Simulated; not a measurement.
Input (RPA@PBE/cc-pVTZ):

Input:
```yaml
crystal:
  periodic: [false, false, false]
  atoms:
    - {symbol: C, position_ang: [2.30457836, -0.00039907, 0.68077579]}
    - {symbol: C, position_ang: [1.17178385, 0.01360531, 0.02880527]}
    - {symbol: C, position_ang: [0.43715751, -1.25916524, -0.36033251]}
    - {symbol: C, position_ang: [-0.99775438, -1.24575671, 0.18268626]}
    - {symbol: C, position_ang: [-1.74374187, 0.02128759, -0.23688354]}
    - {symbol: C, position_ang: [-0.98778193, 1.28130548, 0.18591604]}
    - {symbol: C, position_ang: [0.44808728, 1.28425016, -0.35602467]}
    - {symbol: H, position_ang: [2.98970253, -0.73796228, 1.06938706]}
    - {symbol: H, position_ang: [0.97819948, -2.13755229, -0.00745561]}
    - {symbol: H, position_ang: [0.40449001, -1.31486769, -1.45522586]}
    - {symbol: H, position_ang: [-0.96348724, -1.30211286, 1.27523597]}
    - {symbol: H, position_ang: [-1.53057828, -2.13455373, -0.16483587]}
    - {symbol: H, position_ang: [-1.86628654, 0.02289238, -1.32604102]}
    - {symbol: H, position_ang: [-2.74940233, 0.02394623, 0.19037118]}
    - {symbol: H, position_ang: [-0.95368836, 1.33482311, 1.27864478]}
    - {symbol: H, position_ang: [-1.51391488, 2.17450420, -0.15963709]}
    - {symbol: H, position_ang: [0.41253718, 1.34573272, -1.45063296]}
    - {symbol: H, position_ang: [0.99845543, 2.15438489, 0.00053377]}
basis:
  gaussian:
    orbitals: cc-pVTZ
hamiltonian:
  xc: pbe
magnetization: {spin_polarized: true, initial_magnetization: 1}
correlation: {method: rpa, electrons: outside_noble_gas}
```

Output:

```
Functional definition: PBE
integrals: 1.58 GiB planned
2064 factors; integrals over basis functions are off by at most 1.0e-3 eV
0.51 GiB of the device are held for the grids
2.47 GiB of device memory are held for the factors and their scratch space
mean field: 3.27 GiB planned
mean field evaluation 1: about -7408.2271 eV, gradient 6.3e1 eV
mean field evaluation 2: about -7408.2102 eV, gradient 6.3e1 eV
mean field evaluation 4: about -7424.4991 eV, gradient 2.7e1 eV
mean field evaluation 8: about -7428.2386 eV, gradient 4.0e-1 eV
mean field evaluation 16: about -7428.2380 eV, gradient 9.1e-4 eV
mean field -7428.23799466 eV, -272.9827112634 hartree, gradient 5.6e-6 eV, S^2 0.757723; 1 other end points of the search recorded, 0 dependent functions left out
7 core orbitals not correlated
reference -7386.02026255 eV, -271.4312382245 hartree; 20, 19 occupied and 337, 338 virtual orbitals, 2064 factors
Total energy: -7438.15151448 eV, -273.3470263969 hartree
```

It need not be the lowest isomer of its formula.
